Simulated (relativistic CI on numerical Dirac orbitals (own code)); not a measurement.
Line list: Forbidden lines, Ts⁸⁰⁺

Computed by Dirac-Coulomb-Breit CI, separate exchange-only KLI orbitals for each configuration, a model potential for QED, unscaled Slater integrals (own radial code, finite nucleus).

Configuration list (outside the closed core [Ar] 3d10): 4s²4p⁶4d, 4s²4p⁶4f, 4s²4p⁵4d², 4s²4p⁵4d4f, 4s4p⁶4d², 4s4p⁶4d4f, 4s²4p⁶5s, 4s²4p⁶5p, 4s²4p⁵4d5s, 4s²4p⁶5d, 4s²4p⁶5f, 4s²4p⁶5g, 4s²4p⁵4d5p, 4s4p⁶4f5s, 4p⁶4d²4f, 4s²4p⁶6s, 4s²4p⁵4d5d, 4p⁶4d³, 4p⁵4d⁴, 4p⁵4d³4f, 4p⁶4d4f², 4p⁶4f³, 4p⁵4d²4f², 4p⁵4d4f³, 4p⁶4f²5s, 4s4p⁶4f², 4s4p⁵4f³, 4s4p⁶4f5p, 4s4p⁵4f²5p, 4p⁶4f²5p. Double excitations out of closed p, d and f shells are left out; levels of such configurations are missing from the list, as are those of other unlisted configurations, and high levels can miss mixing partners. These lack a partner that the ground configuration has and come out too high: 4s²4p⁵4d5s, 4s²4p⁵4d5p, 4s²4p⁵4d5d, 4s²4p⁶5d, 4s²4p⁶5f.

```csv
λ vac (nm),Lower,Upper,Type,A (s⁻¹),E lower (10³ cm⁻¹),E upper (10³ cm⁻¹)
0.57761,4s²4p⁶4d ²D5/2 [2],4s²4p⁵4d4f ⁴P1/2 [190],E2,7.45e+10,1640.0,18952.7
0.70591,4s²4p⁵4d² ⁴D°3/2 [3],4s²4p⁵4d5s ²F°7/2 [139],E2,4.28e+09,2595.6,16761.8
0.70661,4s²4p⁵4d² ⁴D°5/2 [8],4s²4p⁵4d5s ⁴F°9/2 [172],E2,6.17e+09,4185.5,18337.5
0.70869,4s²4p⁶4d ²D3/2 [1],4s²4p⁶5s ²S1/2 [116],E2,4.32e+10,0.0,14110.6
0.70878,4s²4p⁵4d² ⁴G°9/2 [9],4s²4p⁵4d5s ⁴F°9/2 [172],E2,1.14e+10,4228.9,18337.5
0.70897,4s²4p⁵4d² ⁴F°5/2 [5],4s²4p⁵4d5s ²F°7/2 [139],E2,1.04e+10,2656.8,16761.8
0.70944,4s²4p⁵4d² ²G°7/2 [6],4s²4p⁵4d5s ²F°7/2 [139],E2,1.86e+10,2666.2,16761.8
0.70982,4s²4p⁵4d² ⁴F°7/2 [10],4s²4p⁵4d5s ⁴F°9/2 [172],E2,1.15e+10,4249.5,18337.5
0.71177,4s²4p⁵4d² ⁴P°5/2 [12],4s²4p⁵4d5s ⁴F°9/2 [172],E2,4.41e+09,4288.0,18337.5
0.71230,4s²4p⁵4d² ²H°11/2 [13],4s²4p⁵4d5s ⁴F°9/2 [172],E2,8.63e+09,4298.5,18337.5
0.71688,4s²4p⁵4d² ²P°3/2 [7],4s²4p⁵4d5s ²F°7/2 [139],E2,6.19e+09,2812.5,16761.8
0.79790,4s²4p⁵4d² ⁴G°9/2 [9],4s²4p⁵4d5s ²F°7/2 [139],E2,7.29e+09,4228.9,16761.8
0.80145,4s²4p⁵4d² ⁴G°11/2 [25],4s²4p⁵4d5s ⁴F°9/2 [172],E2,2.05e+10,5860.2,18337.5
0.80188,4s²4p⁶4d ²D5/2 [2],4s²4p⁶5s ²S1/2 [116],E2,4.72e+10,1640.0,14110.6
0.80235,4s²4p⁵4d² ²H°11/2 [13],4s²4p⁵4d5s ²F°7/2 [139],E2,2.25e+10,4298.5,16761.8
0.80301,4s²4p⁵4d² ²G°7/2 [14],4s²4p⁵4d5s ²F°7/2 [139],E2,5.59e+09,4308.7,16761.8
1.0149,4s²4p⁵4d² ⁴G°11/2 [25],4s²4p⁵4d² ²G°9/2 [125],M1,7.81e+09,5860.2,15713.3
1.0208,4s²4p⁵4d² ²H°11/2 [13],4s²4p⁵4d² ²H°9/2 [115],M1,7.74e+09,4298.5,14094.2
1.0230,4s²4p⁵4d² ⁴G°9/2 [9],4s²4p⁵4d² ⁴G°7/2 [111],M1,6.32e+09,4228.9,14004.3
1.0302,4s²4p⁵4d4f ²I11/2 [35],4s²4p⁵4d4f ⁴I9/2 [144],M1,7.63e+09,7238.1,16944.7
```

Terms are leading LS components. Brackets give the number of a level in order of energy, since labels repeat. The list gives strong lines, with weight on those to low levels, among the lowest 400 of 8273 levels, so that lines to higher ones, which can be the strongest, are missing. Levels whose partners in the same complex of configurations lie outside the list can be far off, and so can their lines. Rates are taken at the computed energies, electric ones in the length gauge.

At this charge energies of transitions that change n are usually good to better than 1 %, and those within a shell (Δn = 0) to a few per cent.

LS names give the leading component of a level, which can be under half, so a name can repeat, a term be missing and a line seem to break the LS rules.

Run time: the run behind this took 12 s (wall time) on one thread of Arm Neoverse V2. The host was shared with other jobs.
